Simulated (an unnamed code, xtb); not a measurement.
PBE-D3(BJ) against CCSD(T) for [BH2]+, multiplicity 1. Each level is taken at its own relaxed geometries (xtb for GFN-FF, GFN2-xTB; the unnamed code for the rest; where no basis is named, def2-TZVP; correlated levels with the program's default frozen cores; DFT functionals carry a dispersion term only where D3 is named; B3LYP without a tag has the VWN-RPA local term).

The structure compared is the lowest at CCSD(T) among those that both levels reach and that pass the checks made (modes over 15 cm⁻¹, clear bonding, no singlet with degenerate open orbitals and, where defined, T1 under 0.022 for singlets or 0.03 for open shells and <S²> within 0.1 of the pure value). Its geometry at CCSD(T):

```xyz
3

B      0.0000     0.0000     0.0000
H     -1.1769    -0.0073     0.0155
H      1.1769     0.0073    -0.0156
```
Charge +1, spin multiplicity 1.

| quantity | GFN-FF | GFN2-xTB | BLYP/6-31G* | B3LYP/6-31G* | PBE-D3(BJ) | PBE0-D3(BJ) | MP2 | CCSD(T) |
|---|---|---|---|---|---|---|---|---|
| mean B–H bond (Å) | 1.246 | 1.175 | 1.185 | 1.178 | [?] | 1.179 | 1.173 | 1.177 |
| highest mode (cm⁻¹) | - | 2629 | 2937 | 3000 | [?] | 2950 | 3017 | 2967 |
| harmonic zero-point energy (kcal/mol) | - | 8.38 | 10.81 | 11.03 | [?] | 10.85 | 11.12 | 10.95 |

### Question
Estimate the withheld PBE-D3(BJ) values from the levels shown.

### Answer

- mean B–H bond (Å), PBE-D3(BJ): 1.186
- highest mode (cm⁻¹), PBE-D3(BJ): 2886
- harmonic zero-point energy (kcal/mol), PBE-D3(BJ): 10.62

PBE-D3(BJ) − CCSD(T): mean B–H bond (Å) +0.009; highest mode (cm⁻¹) -81; harmonic zero-point energy (kcal/mol) -0.33.

A dash: that level gave no like point that passes the checks, or, for GFN-FF, its modes and saddle points are not compared.

The ab initio and DFT runs are restricted. Only some starts were tried; other isomers or loose complexes may lie lower. Modes are matched by rank, not by symmetry. 

CCSD(T) is a level with limits of its own, so these are differences from it and not errors. Differences are taken before rounding.
GFN-FF builds its bonding topology from the geometry at which each relaxation starts.
Bonds are judged by distance (1.2 times the sum of covalent radii, 1.32 for bridging hydrogen, 1.5 where pieces are held stiffly; atoms across a flat four-ring of two O, N, S or halogen bridges, and doubly bridged s-block atoms, are not joined).
